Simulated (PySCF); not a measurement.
Ranking problems on computed properties.

All species are isolated and taken at one optimised geometry, non-relativistic unless stated. Electronic properties by PySCF.

Dipoles, sizes and rotational constants follow the conformer. The torsions of the flexible species, by atom-mapped SMILES:
- `[CH:1]#[C:2][P@@:3](=[O:4])([O-:5])[c:6]1[cH:7][cH:8][cH:9][cH:10][cH:11]1`: C2–P3–C6–C7 91°
- `[CH3:1][O:2][C:3](=[O:4])[c:5]1[cH:6][p:7][cH:8][p:9][c:10]1[SiH3:11]`: C1–O2–C3–O4 0°, O2–C3–C5–C6 0°
- `[CH3:1][Si@@:2]([CH2:3][F:4])([CH2:5][SiH3:6])[CH2:7][SiH2:8][F:9]`: C1–Si2–C3–F4 175°, C1–Si2–C5–Si6 73°, C1–Si2–C7–Si8 171°, Si2–C7–Si8–F9 170°
- `[CH2:1]=[CH:2][CH2:3][C@@H:4]([CH2:5][CH3:6])[S@@:7]([CH3:8])=[O:9]`: C1–C2–C3–C4 -129°, C2–C3–C4–C5 -77°, C3–C4–C5–C6 -79°, C3–C4–S7–C8 80°
- `[F:1][SiH2:2][Si:3]([SiH3:4])([SiH3:5])[NH:6][SiH3:7]`: F1–Si2–Si3–Si4 -64°, Si2–Si3–N6–Si7 -55°
- `[F:1][Si:2]([SiH3:3])([SiH3:4])[NH:5][SiH2:6][SiH3:7]`: F1–Si2–N5–Si6 -179°, Si2–N5–Si6–Si7 168°

The conformers of `FC(F)=C(F)[PH+]1CCOCC1`, `CCC[Si@H](P)OCC`, `O=C1C=C[C@H](OC(F)(F)F)CC1`, `CC(C)(CO)C[SiH2]P` and `CC(=O)[C@@H]1CCC(=S)C1` aren't listed.

Task: Rank by smallest rotational constant, lowest first (GFN2-xTB).
A. `F[SiH2]C[Si@@](C)(C[SiH3])CF`
B. `C#C[P@@](=O)([O-])C1=CC=CC=C1`
C. `F[Si]([SiH3])([SiH3])N[SiH2][SiH3]`
D. `F[SiH2][Si]([SiH3])([SiH3])N[SiH3]`
E. `c1cccc(C#N)n1`
F. `C=CC[C@@H](CC)[S@@](C)=O`
G. `COC(=O)C1=CP=CP=C1[SiH3]`

Result: G (0.384 GHz), C (0.437 GHz), A (0.499 GHz), D (0.610 GHz), B (0.668 GHz), F (0.782 GHz), E (1.274 GHz).

Task: Give the two extremes of that set in cm⁻¹.

Result: `COC(=O)c1cpcpc1[SiH3]`: 0.0128 cm⁻¹; `N#Cc1ccccn1`: 0.0425 cm⁻¹.

Task: Rank by dipole moment, highest first (PBE0/pcSseg-1 at GFN2-xTB geometries).
A. `F[SiH2][Si]([SiH3])([SiH3])N[SiH3]`
B. `N#CC1=CC=CC=N1`
C. `F[Si]([SiH3])([SiH3])N[SiH2][SiH3]`
D. `C[Si@@](CF)(C[SiH3])C[SiH2]F`

Result: B (5.75 D), D (3.40 D), A (2.60 D), C (1.14 D).

Task: By how much do the two ends of that ranking differ?

Result: By 4.61 D, between `N#Cc1ccccn1` and `F[Si]([SiH3])([SiH3])N[SiH2][SiH3]`.

Task: Rank by HOMO energy, lowest first (PBE0/pcSseg-1 at GFN2-xTB geometries).
A. `C=CC[C@@H](CC)[S@@](C)=O`
B. `N#Cc1ccccn1`
C. `FC(F)=C(F)[PH+]1CCOCC1`
D. `C1C(C=C[C@H](OC(F)(F)F)C1)=O`
E. `CCC[Si@H](P)OCC`

Result: C (-12.17 eV), B (-8.24 eV), D (-7.60 eV), E (-7.17 eV), A (-6.31 eV).

Task: By how much do the two ends of that ranking differ?

Result: By 5.86 eV, between `C=CC[C@@H](CC)[S@@](C)=O` and `FC(F)=C(F)[PH+]1CCOCC1`.

Task: Rank by HOMO–LUMO gap, lowest first (PBE0/pcSseg-1 at GFN2-xTB geometries).
A. `COC(=O)c1cpcpc1[SiH3]`
B. `[SiH2](F)[Si]([SiH3])([SiH3])N[SiH3]`
C. `N#CC1=CC=CC=N1`
D. `C[Si@@](CF)(C[SiH3])C[SiH2]F`
E. `FC(F)=C(F)[PH+]1CCOCC1`
F. `CC(C)(CO)C[SiH2]P`
G. `C1[C@@H](C(=O)C)CC(C1)=S`
H. `CCC[Si@H](P)OCC`

Result: G (4.29 eV), A (4.92 eV), B (5.59 eV), C (6.23 eV), E (7.08 eV), H (7.68 eV), F (7.94 eV), D (8.64 eV).

Time and hardware: 12 timed runs behind this (PBE0/pcSseg-1 NMR shielding; inputs of 12 to 23 atoms) took 17 s to 2.3 min of wall time each (median 57 s), on one thread of various AMD EPYC, Arm Neoverse and Intel Xeon processors (where recorded). Some hosts were shared with other jobs.
